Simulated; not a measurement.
Bh III, configuration [Rn] 5f14 6d4 7s1 (the NIST ground configuration). All-electron calculation, scalar-relativistic Kohn-Sham, PBEsol, spin-polarised, spherical densities, point nucleus; open shells are filled with parallel spins first (spin-orbit coupling, left out, can overturn this in heavy ions). Program: a radial shooting solver on a logarithmic mesh with Libxc functionals.

Radial electron density D(r) = 4 pi r^2 rho(r):

| r (bohr) | D(r) (e/bohr) | spin D(r) |
|---|---|---|
| 0.001626 | 84.74 | 0.00303 |
| 0.002203 | 108.7 | 0.00364 |
| 0.00301 | 133.9 | 0.00401 |
| 0.004112 | 154.7 | 0.00379 |
| 0.005618 | 164.7 | 0.00263 |
| 0.007614 | 160.3 | 0.000620 |
| 0.0104 | 146.0 | -0.00146 |
| 0.01421 | 140.1 | -0.00126 |
| 0.01926 | 162.0 | 0.00404 |
| 0.02631 | 204.6 | 0.0173 |
| 0.03594 | 219.4 | 0.0431 |
| 0.04871 | 187.9 | 0.0889 |
| 0.06655 | 179.6 | 0.136 |
| 0.09092 | 216.7 | 0.0849 |
| 0.1242 | 186.4 | -0.0245 |
| 0.1683 | 145.6 | 0.103 |
| 0.23 | 167.6 | 0.207 |
| 0.3142 | 112.3 | 0.0177 |
| 0.4258 | 64.73 | 0.313 |
| 0.5817 | 64.17 | 0.355 |
| 0.7947 | 41.53 | 0.0103 |
| 1.077 | 22.64 | 1.00 |
| 1.471 | 11.06 | 2.66 |
| 2.01 | 4.445 | 2.76 |
| 2.746 | 1.525 | 1.39 |
| 3.722 | 0.3199 | 0.316 |
| 5.085 | 0.02529 | 0.0253 |
| 6.946 | 0.0005055 | 0.000505 |

D(r) has 5 maxima, at r = 0.00594, 0.0334, 0.0969, 0.228, 0.528 bohr, and minima at 0.0133, 0.0595, 0.166, 0.447 bohr, inside which lie 1.79, 10.60, 30.26, 63.00 electrons.

Cost: the run behind this took 0.65 s of wall time on one thread (processor not recorded).
